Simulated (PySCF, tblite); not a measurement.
Isomers of C5H9NSSi, one GFN2-xTB conformer each. Single-point energies are computed at PBE0/pcSseg-1 (PySCF, gas phase, no added dispersion term), electronic only.

```tsv
SMILES	GFN2-xTB relative energy (kJ/mol)
CN[SiH2]c1cccs1	71.0
CNc1ccsc1[SiH3]	104.7
CSc1ccn([SiH3])c1	0.0
C[SiH2]/C=C(\C#N)SC	264.4
```

Conformers: `[CH3:1][NH:2][SiH2:3][c:4]1[cH:5][cH:6][cH:7][s:8]1` with C1–N2–Si3–C4 -178°, N2–Si3–C4–C5 23°; `[CH3:1][NH:2][c:3]1[cH:4][cH:5][s:6][c:7]1[SiH3:8]` with C1–N2–C3–C4 28°; `[CH3:1][S:2][c:3]1[cH:4][cH:5][n:6]([SiH3:7])[cH:8]1` with C1–S2–C3–C4 171°; `[CH3:1][SiH2:2]/[CH:3]=[C:4](\[C:5]#[N:6])[S:7][CH3:8]` with C1–Si2–C3–C4 75°, C3–C4–S7–C8 -177°.

Task: What does PBE0/pcSseg-1 give for the same structures?

Result: 
| SMILES | PBE0/pcSseg-1 E (Eh) | PBE0/pcSseg-1 (kJ/mol) | GFN2-xTB (kJ/mol) | point group |
| --- | --- | --- | --- | --- |
| CN[SiH2]c1cccs1 | -937.77122 | 0.0 | 71.0 | C1 |
| CSc1ccn([SiH3])c1 | -937.75944 | 30.9 | 0.0 | C1 |
| CNc1ccsc1[SiH3] | -937.74451 | 70.1 | 104.7 | C1 |
| C[SiH2]/C=C(\C#N)SC | -937.72709 | 115.9 | 264.4 | C1 |

GFN2-xTB puts CSc1ccn([SiH3])c1 lowest instead; measured from each level's own lowest isomer, the values differ by up to 148.5 kJ/mol (C[SiH2]/C=C(\C#N)SC: 264.4 against 115.9). As drawn, the lowest has an aromatic ring and an N–H bond, which the highest lacks; the highest has a C≡N group and a C=C bond outside aromatic rings, which the lowest lacks.

Task: Which frontier levels, dipoles and rotational constants go with these structures?

Result: 
| SMILES | HOMO (eV, PBE0/pcSseg-1) | LUMO (eV) | dipole (D) | A, B, C (MHz) |
| --- | --- | --- | --- | --- |
| CN[SiH2]c1cccs1 | -6.79 | -0.65 | 1.45 | 3842, 768.7, 655.2 |
| CSc1ccn([SiH3])c1 | -5.59 | 0.18 | 2.82 | 3492, 764.8, 635.7 |
| CNc1ccsc1[SiH3] | -5.71 | -0.44 | 2.12 | 1725, 1361, 775.1 |
| C[SiH2]/C=C(\C#N)SC | -6.74 | -1.82 | 1.89 | 2673, 774.3, 659.4 |

Task: What happens when harmonic zero-point energies from GFN2-xTB frequencies are added?

Result: 
```
             SMILES  ZPE (kJ/mol)  electronic (kJ/mol)  with ZPE (kJ/mol)
    CN[SiH2]c1cccs1         328.6                  0.0                0.0
  CSc1ccn([SiH3])c1         321.5                 30.9               23.8
    CNc1ccsc1[SiH3]         321.7                 70.1               63.3
C[SiH2]/C=C(\C#N)SC         317.6                115.9              104.9
```

The zero-point energies span 11.0 kJ/mol. The order is unchanged.

Wall times with 17 atoms in the input: PBE0/pcSseg-1 NMR shielding in PySCF (4 runs), 40 to 70 s each. They ran on one thread of Arm Neoverse N1 or Arm Neoverse V1. The times give a sense of scale. The hosts were shared, so the times are rough.
